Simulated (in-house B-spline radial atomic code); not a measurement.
Whole-atom quantities along the 53-electron series, configuration [Kr] 4d10 4f7. Breit and QED terms are first order and not part of the total energy; the density at the nucleus is averaged over the nuclear charge. Computed with a radial B-spline atomic code at the basis-set limit: Dirac-Hartree-Fock, average of the configuration, finite nuclei.

| ion | Z | E/Z² (Eh) | Σ<r²> (bohr²) | n(0)/Z³ (bohr⁻³) | Lamb diamagnetic shielding (ppm) | repulsion over attraction | Breit energy (eV) | self-energy (eV) | vacuum polarisation (eV) | Dirac less non-relativistic energy (Eh) |
| --- | --- | --- | --- | --- | --- | --- | --- | --- | --- | --- |
| Tl28+ | 81 | -3.0338 | 5.2382 | 4.2839 | 10622.1 | 0.11296 | 626.39 | 542.71 | -108.3 | -1310.75 |
| Pb29+ | 82 | -3.0501 | 5.0263 | 4.4671 | 10820.5 | 0.11158 | 653.86 | 570.11 | -115.46 | -1387.02 |
| Bi30+ | 83 | -3.0663 | 4.8272 | 4.6625 | 11021.5 | 0.11021 | 682.24 | 598.71 | -123.07 | -1466.96 |
| Po31+ | 84 | -3.0825 | 4.6398 | 4.8602 | 11225.2 | 0.10885 | 711.54 | 628.56 | -131.14 | -1550.66 |
| At32+ | 85 | -3.0987 | 4.4632 | 5.0965 | 11431.9 | 0.1075 | 741.8 | 659.73 | -139.77 | -1638.47 |
| Rn33+ | 86 | -3.1149 | 4.2965 | 5.2673 | 11641 | 0.10618 | 772.98 | 692.23 | -148.78 | -1729.99 |

Problem. With what power of Z does the column «vacuum polarisation (eV)» change over this range?

Solution. A fit of the logarithm of its size against log Z from Z = 81 to 86 has slope 5.31.

Run times: 12 timed runs behind this took 0.06 to 1.5 s of wall time each (median 0.58 s), on one thread (processor not recorded).
